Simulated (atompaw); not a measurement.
Pseudopotential generation for Pd (Z = 46): PAW (atompaw), PBE, scalar-relativistic.

atompaw 4.2.0.5 was run on this input:

```
Pd 46
GGA-PBE scalarrelativistic loggrid 1500 logderivrange -6 5 276
5 5 4 0 0 0
5 0 0
5 1 0
0 0 0
c
c
c
c
v
c
c
v
v
c
v
2
2.50 2.40 2.50 2.45
y
0.35
n
n
y
1
n
custom polynom2 7 10 vanderbiltortho besselshape
3 0 troulliermartins
2.50
2.50
1.80
2.50
2.50
1.90
PWSCFOUT
UPFDX 0.0125d0 UPFXMIN -7.d0 UPFZMESH 46.d0
END
```

Command:

```bash
atompaw < Pd.input > Pd.log
```

The program printed (summary file):

```
Completed calculations for Pd (AE)

 Exchange-correlation type: GGA, Perdew-Burke-Ernzerhof

 Radial integration grid is logarithmic
 r0 =   1.8796965E-04 h =   8.6466038E-03   n =      1500 rmax =   8.0000000E+01

 Scalar relativistic calculation

 AEatom converged in 169 iterations
   nz     =  46.00
   delta  =       2.477549747884E-17

 All Electron Orbital energies:
  n  l      occupancy      energy
  1  0      2.0000000E+00 -1.7761962E+03
  2  0      2.0000000E+00 -2.5932283E+02
  3  0      2.0000000E+00 -4.6749614E+01
  4  0      2.0000000E+00 -6.2717701E+00
  5  0      0.0000000E+00 -2.4414486E-01
  2  1      6.0000000E+00 -2.3249137E+02
  3  1      6.0000000E+00 -3.7930159E+01
  4  1      6.0000000E+00 -3.7630560E+00
  5  1      0.0000000E+00 -2.3000426E-02
  3  2      1.0000000E+01 -2.3924114E+01
  4  2      1.0000000E+01 -2.9750380E-01

 Total energy
   Total                    :   -10091.78288156362396

 ---
 Completed calculations for Pd (SC)

 Exchange-correlation type: GGA, Perdew-Burke-Ernzerhof

 Radial integration grid is logarithmic
 r0 =   1.8796965E-04 h =   8.6466038E-03   n =      1500 rmax =   8.0000000E+01

 Scalar relativistic calculation

 SCatom converged in   1 iterations
   nz     =  46.00
   delta  =       2.344479258788E-17

 Valence Electron Orbital energies:
  n  l      occupancy      energy
   5  0      0.0000000E+00 -2.4414486E-01
   4  1      6.0000000E+00 -3.7630560E+00
   5  1      0.0000000E+00 -2.3000426E-02
   4  2      1.0000000E+01 -2.9750380E-01

 Total energy
   Total                    :   -10091.78288156178314
   Valence                  :     -451.14219959857229

 PAW parameters:
       lmax =            2
         rc =    2.5176170000322724
        irc =         1100
   rc_shape =    2.4110841515075010
    rc_vloc =    2.5176170000322724
    rc_core =    2.4531454196163973
   Vloc: Norm-conserving Troullier-Martins with l= 3;e=   0.0000E+00
   Projector type: improved polynomial pseudization + Vanderbilt ortho.
   Bessel compensation charge shape zeroed at   2.4111E+00

 Number of basis functions     6
 No.   n  nodes  l      Energy         Cp coeff         Occ
  1    5    4    0   -0.2441449E+00  0.5109331E+03  0.0000000E+00
  2  999    5    0    0.3500000E+00  0.8537571E+02  0.0000000E+00
  3    4    2    1   -0.3763056E+01 -0.3129550E+01  0.6000000E+01
  4    5    3    1   -0.2300043E-01  0.5245736E+02  0.0000000E+00
  5    4    1    2   -0.2975038E+00 -0.1813293E+01  0.1000000E+02
  6  999    2    2    0.1000000E+01 -0.8674432E+00  0.0000000E+00

 Eigenvalues of overlap operator (in the basis of projectors):
    1        4.82073526E-01
    2        1.33463762E+00
    3        3.27784306E+00
    4        3.93931827E+01
    5        4.35619987E+02
    6        9.49042108E+02

 Orbital leakage outside PAW augmentation regions
   orb  is_core?  %out_of_sphere
   1 0    T           0.00
   2 0    T           0.00
   3 0    T           0.00
   4 0    T           0.06
   5 0    F          72.76
   2 1    T           0.00
   3 1    T           0.00
   4 1    F           0.31
   5 1    F          95.18
   3 2    T           0.00
   4 2    F          12.03

 Summary of PAW energies
   Total valence energy     :   -451.14234031820314
   Smooth energy            :      8.33907526192394
   One center               :   -459.48141558012708
   Smooth kinetic           :     20.11132919650538
   Vloc energy              :    -10.21390963713882
   Smooth exch-corr         :     -5.14132233298521
   One-center xc            :   -282.68595129828481
```

The run took about 73 s on one core of a shared server CPU.
